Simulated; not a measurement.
Reaction (atomization): `[F][Ge]1([SH])[CH2][O]1` → C• + F• + Ge• + 3 H• + O• + S•

Isolated molecules relaxed with PBE0-D4/def2-TZVP; ΔE leaves out vibrations. CCSD(T)/CBS is the MP2 limit (def2-TZVPP, def2-QZVPP) plus CCSD(T) − MP2 in def2-TZVPP, frozen cores. This one scheme is used for every species, atoms too. Functionals use def2-TZVPP. B3LYP here is the variant with VWN-RPA as its local correlation; programs differ in this. Open shells (•) are unrestricted, without spin–orbit coupling. Spin–orbit coupling would lower the free atoms: a little for C, F, O, S; clearly for Ge. For Ge outer-core shells are correlated without core-valence functions, so the limit isn't a true one: a few kJ/mol of doubt a bond, and 10 to 20 or more in all where bonds break to atoms. Scalar relativity is left out up to krypton. One conformer a species, not always the lowest.

`[F][Ge]1([SH])[CH2][O]1`:

Cartesian coordinates in Å:
```
F -0.806 2.022 -0.900
Ge -0.264 0.435 -0.501
S -0.949 -0.844 -2.126
C 0.791 0.148 1.030
O -0.648 -0.065 1.182
H -0.702 -1.949 -1.400
H 1.181 1.004 1.579
H 1.398 -0.751 1.135
```

Problem. What is ΔE at CCSD(T)/CBS? (Estimate.)

Solution. The program gave: +2782.9 kJ/mol.

Problem. What do these levels give: r2SCAN-D4, ωB97M-V, r2SCAN, B3LYP, MP2/def2-TZVPP, MP2/CBS(def2)? (An estimate is asked.)

Solution. The program gave: r2SCAN-D4 2794.8, ωB97M-V 2769.1, r2SCAN 2790.5, B3LYP 2709.0, MP2/def2-TZVPP 2790.6, MP2/CBS(def2) 2875.5 kJ/mol.

Largest T1 diagnostic among the species: 0.014.

The D4 term adds +29.7 kJ/mol with B3LYP and +15.5 kJ/mol with PBE0; it sums over pairs of atoms, weighted by their polarisabilities, and B3LYP, whose exchange is more repulsive, gets the larger term. In def2-TZVPP, CCSD(T) changes the Hartree–Fock value by +887.3 kJ/mol (the triples alone add +69.0 kJ/mol) and MP2 changes it by +979.9 kJ/mol; breaking electron pairs costs correlation energy, which Hartree–Fock lacks. From PBE to PBE0 (25 % exact exchange), in def2-TZVPP and without D4, ΔE moves by −95.7 kJ/mol: exact exchange takes away binding that semilocal exchange gives to molecules.

For atomizations the MP2-based limit and the directly extrapolated one differ by several kJ/mol either way, and by 10 to 25 for some Ge, Se and Sn compounds, so smaller differences from it don't rank the levels.

Wall-clock times of runs on species here (8 atoms): PBE0-D4/def2-TZVPP single point, 3 s; r2SCAN-D4/def2-TZVPP single point, 4.6 s; wB97M-V/def2-TZVPP single point, 10 s; MP2/def2-QZVPP single point, 19 s; PBE0-D4/def2-TZVP relaxation, 57 s; CCSD(T)/def2-TZVPP single point, 2.4 min. They ran on 4 threads of Arm Neoverse V1. The hosts were shared, so the times are rough. The program was a development build.
